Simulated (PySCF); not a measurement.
Symmetry of computed structures. The calculation used PBE0-D3(BJ)/def2-SVP geometry optimisation, gas phase (PySCF 2.14.0). The symmetry is that of the one conformer found, every atom within 0.08 Å of its image; none is proved a minimum here. The geometries of the anions come from a basis without diffuse functions.

Q: `C=[C]B(Cl)Cl` [radical]: symmetry, top, dipole?

A: C2v; asymmetric top; symmetry number 2; 4 operations, which sort the 7 atoms into 5 sets; dipole 2.21 D, along a, the twofold axis; A, B, C = 3104, 2529, 1407 MHz.

Q: What symmetry has `[CH2:1]1[S:2][CH2:3][S:4][CH2:5][S:6]1` with S6–C1–S2–C3 -66°, C1–S2–C3–S4 65°, S2–C3–S4–C5 -65°, C3–S4–C5–S6 65°?

A: C3v; oblate symmetric top; symmetry number 3; 6 operations, which sort the 12 atoms into 4 sets; dipole 2.24 D, along the axis; A, B, C = 2209, 2208, 1202 MHz; heavy atoms equivalent by symmetry: C1/C3/C5, S2/S4/S6.

Q: `[Br][Ge]([Br])([Cl])[Cl]` (GeBr2Cl2): symmetry, top, dipole?

A: C2v; asymmetric top; symmetry number 2; 4 operations, which sort the 5 atoms into 3 sets; dipole 0.42 D; A, B, C = 938.5, 665.3, 574.5 MHz.

Q: What symmetry has `Fc1cn[n-]c1`?

A: C2v; asymmetric top; symmetry number 2; 4 operations, which sort the 8 atoms into 5 sets; dipole about the centre of mass 3.95 D, along a, the twofold axis; A, B, C = 9856, 3509, 2588 MHz.

Q: What symmetry has `[CH:1]1=[CH:2][CH2:3][SiH:4]([CH:5]2[CH2:6][CH2:7][CH2:8]2)[CH2:9]1` with C3–Si4–C5–C6 177°, C1–C2–C3–Si4 10°, C2–C3–Si4–C5 103°, Si4–C5–C6–C7 -100°, C5–C6–C7–C8 -17°?

A: Cs; near-prolate asymmetric top; symmetry number 1; 2 operations, which sort the 23 atoms into 15 sets; dipole 0.49 D, in the ac plane, which is the mirror.

Q: `[F:1][CH2:2][CH2:3][Br:4]` with F1–C2–C3–Br4 65°: symmetry, top, dipole?

A: C1; near-prolate asymmetric top; symmetry number 1; this conformer is chiral (no improper operation); dipole 2.62 D; A, B, C = 12622, 2231, 2007 MHz.

Q: What symmetry has Cu(PH3)(CN) (`N#[C][Cu]<-[PH3]`)?

A: C3v; prolate symmetric top; symmetry number 3; 6 operations, which sort the 7 atoms into 5 sets; dipole 10.23 D, along the axis; A, B, C = 108602, 1448, 1448 MHz.

Run times: 7 timed runs behind this (PBE0-D3(BJ)/def2-SVP geometry optimisation; inputs of 5 to 23 atoms) took 12 s to 14 min of wall time each (median 26 s), on one thread of various Arm Neoverse processors (where recorded). Some hosts were shared, so the times are rough.
